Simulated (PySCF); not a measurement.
# FrS from Hartree–Fock to correlated methods

State: ²Π (doublet), unpaired electrons π ↑. Set-up: Fr cc-pVTZ-X2C, S cc-pVTZ-DK; spin-free X2C with a Gaussian nucleus (PySCF 2.14). De refers to Fr + S in their high-spin ground configurations, without counterpoise correction. The functionals are run spin-unrestricted. A positive dipole means Fr(−)S(+).

| Level | Re (Å) | ωe (cm⁻¹) | De (eV) | μ (D) | CPU s a point (SCF and correlation, without the integrals) |
| --- | --- | --- | --- | --- | --- |
| UHF | 3.236 | 177 | 1.58 | -11.67 | 3.4 |
| UHF-MP2 | 3.126 | 189 | 2.46 | n/a | 6.2 |
| UHF-SCS-MP2 | 3.147 | 186 | 2.47 | n/a | n/a |
| UHF-CCSD | 3.144 | 187 | 2.38 | n/a | n/a |
| UHF-CCSD(T) | 3.138 | 187 | 2.44 | n/a | 190 |
| PBE | 3.124 | 184 | 2.70 | -9.27 | 3.2 |
| r²SCAN | 3.137 | 184 | 2.78 | -10.08 | 4.2 |
| r²SCANh | 3.136 | 186 | 2.73 | -10.21 | 6.5 |
| B3LYP | 3.161 | 182 | 2.56 | -9.99 | 6.1 |
| PBE0 | 3.118 | 189 | 2.64 | -9.96 | 6.1 |
| B97-3 | 3.153 | 182 | 2.80 | -10.30 | 4.3 |
| BHandHLYP | 3.161 | 186 | 2.47 | -10.61 | 4.5 |
| CAM-B3LYP | 3.147 | 186 | 2.60 | -10.45 | 60 |

The bond length runs from 3.118 Å (PBE0) to 3.236 Å (UHF). De spans 1.58 eV (UHF, mean field) to 2.80 eV (B97-3, global hybrid GGA). Correlation at CCSD(T) changes the Hartree–Fock bond energy by +0.86 eV; the triples alone change it by +0.06 eV.

Correlated steps freeze 39 core orbitals. Spin–orbit coupling is left out, which matters for elements this heavy, above all for dissociation energies. The state is the lowest determinant that a PBE0 search found; another state may lie lower at other levels.

The whole job (state search and all levels along the bond) took about 33 min on 2 threads of Arm Neoverse V1 (shared host), peak memory 4.7 GiB.
